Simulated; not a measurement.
Reactions of C2H7NSi, SMILES `C=C[SiH2]N`.

Gas-phase electronic energies from the program, PBE0-D4/def2-TZVP geometries. CCSD(T)/CBS is the MP2 limit (def2-TZVPP, def2-QZVPP) plus CCSD(T) − MP2 in def2-TZVPP, frozen cores. This one scheme is used for every species. Elements past krypton have def2 core potentials. For I outer-core shells are correlated without core-valence functions, which leaves a few kJ/mol of doubt a bond. Each species was taken in one conformer, which may not be the lowest.

| reaction | HF/CBS(def2) (eV) | CCSD/CBS(def2) (eV) | CCSD(T)/CBS(def2) (eV) |
| --- | --- | --- | --- |
| `C=C[SiH2]N` + `CCCO` → `C=COCCC` + `N[SiH3]` | 0.41 | 0.49 | 0.48 |
| `C=C[SiH2]N` + `N[Si](O)(F)F` → `N[SiH2]O[Si](N)(F)F` + ethylene | -1.47 | -1.33 | -1.31 |
| `C=C[SiH2]N` + `F[SiH](F)S` → `C=C[SiH2]S[SiH](F)F` + NH₃ | -0.06 | -0.23 | -0.27 |
| `C=C[SiH2]N` + H₂S → `C=C[SiH2]S` + NH₃ | -0.04 | -0.13 | -0.16 |
| `C=C[SiH2]N` + `NCN` → `NCN[SiH2]N` + ethylene | -0.67 | -0.63 | -0.63 |
| `C=C[SiH2]N` + HI → `N[SiH2]I` + ethylene | -1.04 | -1.01 | -1.01 |
| `C=C[SiH2]N` + HI → `C=C[SiH2]I` + NH₃ | -0.38 | -0.46 | -0.48 |
| `C=C[SiH2]N` + `C=N` → `C=CN=C` + `N[SiH3]` | 0.29 | 0.36 | 0.34 |
| `C=C[SiH2]N` + `N=C(F)S` → `N=C(F)S[SiH2]N` + ethylene | -0.64 | -0.67 | -0.68 |
| `C=C[SiH2]N` + H₂S → `N[SiH2]S` + ethylene | -0.65 | -0.63 | -0.63 |

Largest T1 diagnostic: 0.014, for `N=C(F)S`.

Wall-clock times of runs on species here (2 to 16 atoms): PBE0-D4/def2-TZVPP single point (22 runs), 0.25 to 7 s each on 2 to 4 threads, plus one NVIDIA H100 GPU for 3 of the runs; PBE0-D4/def2-TZVP vibrational analysis (18 runs), 2.9 s to 6.3 min each on 2 to 4 threads. They ran on various AMD EPYC and Arm Neoverse processors (where recorded). Some hosts and some GPUs were shared, so the times are rough. The program was a development build.
